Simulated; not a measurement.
The input (input.yaml):

```yaml
crystal:
  periodic: [false, false, false]
  atoms:
    - { symbol: "N", position_ang: [-0.56824, 1.26129, -0.38537] }
    - { symbol: Si, position_ang: [0.38228, -0.16812, -0.37236] }
    - { symbol: "N", position_ang: [0.09949, -0.86187, 1.17364] }
    - { symbol: Cl, position_ang: [-0.28712, -1.23408, -1.96927] }
    - { symbol: H, position_ang: [-0.7477, 1.73053, -1.25704] }
    - { symbol: H, position_ang: [-0.45204, 1.92648, 0.35981] }
    - { symbol: H, position_ang: [1.83094, -0.06228, -0.50586] }
    - { symbol: H, position_ang: [0.58627, -1.70442, 1.42882] }
    - { symbol: H, position_ang: [-0.84388, -0.88754, 1.52763] }
basis:
  gaussian: { orbitals: "6-31G*" }
hamiltonian:
  xc: { name: BHLYP }
  dispersion: d4
relax:
  f_tol: 0.015
  max_steps: 40
output:
  orbitals: {}
```

Launched with:

```bash
$ dft run input.yaml --threads 1 --pin off --max-ram 2048MiB --backend cpu --events-out ev --progress --plain --runs-dir out
```

Hardware: 1 thread of Arm Neoverse V1, with other jobs on the host.

Task: Roughly how long does this run take, and how much memory?

Result: 33 s, with a peak of 0.16 GiB, for 8 ionic steps.
